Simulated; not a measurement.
All-electron atom: the neptunium ion Np74+ in [Ar] 3d1.

Method: Dirac Kohn-Sham, relativistic LDA (MacDonald-Vosko exchange, VWN5 correlation), spin-unpolarised, spherical densities, finite nucleus; open shells fill j = l - 1/2 first; Fermi nuclear charge, rms radius 5.7436 fm; computed with a radial shooting solver on a logarithmic mesh with Libxc functionals.

Energy parts (eV):
total: -604136.43
kinetic: 773025.76
electron-nucleus: -1431364.24
Hartree: 58975.13
exchange-correlation: -4773.08

Orbitals (lengths in bohr, moments of r in powers of bohr; r(90%) holds 90 % of the orbital's charge):
orbital  occ.  eigenvalue (eV)  <1/r>      <r^2>      <r>  r(90%)  small-component weight
1s1/2       2        -124130.0  124.1  0.0002567  0.01351  0.0250                1.29e-01
2s1/2       2        -28278.68  31.70   0.003716  0.05550  0.0877                3.10e-02
2p1/2       2        -27584.57  31.60   0.002550  0.04486  0.0759                3.10e-02
2p3/2       4        -23555.17  23.18   0.003667  0.05492  0.0891                2.63e-02
3s1/2       2        -11046.15  12.28    0.02183   0.1378   0.202                1.19e-02
3p1/2       2        -10778.74  12.19    0.01929   0.1284   0.193                1.18e-02
3p3/2       4        -9711.826  9.881    0.02403   0.1439   0.214                1.06e-02
3d3/2       1        -9360.560  9.742    0.01736   0.1224   0.188                1.03e-02
3d5/2       0        -9130.072  9.279    0.01858   0.1270   0.193                1.00e-02
4s1/2       0        -5770.015  6.275    0.07753   0.2618   0.371                6.06e-03
4p1/2       0        -5653.892  6.224    0.07369   0.2541   0.364                6.00e-03
4p3/2       0        -5240.038  5.335    0.08619   0.2752   0.393                5.53e-03

The highest occupied level is 3d3/2 at -9360.6 eV. Summed over all electrons, <r^2> = 0.2234 bohr^2, which gives a Langevin (diamagnetic) susceptibility term of -0.177 x 10^-6 cm^3/mol.

Cost: the calculation behind this took 0.06 s (wall time) on one thread (processor not recorded).
